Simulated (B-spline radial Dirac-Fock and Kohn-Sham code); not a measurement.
Level of theory: one-electron (LDA, Dirac) transition rates at Dirac-Fock energies; a radial atomic solver. Free neutral atoms.

Q: Order these holes by natural width, smallest first.
A. I L3 (2p3/2)
B. Se L2 (2p1/2)
C. Xe M4 (3d3/2)
D. Ts L3 (2p3/2)
E. Sg L2 (2p1/2)

A: C (0.637 eV), B (1.05 eV), A (2.73 eV), E (14.3 eV), D (17.3 eV).

Values without a named source are computed, but for edge energies of neutral atoms, which are taken from tables.
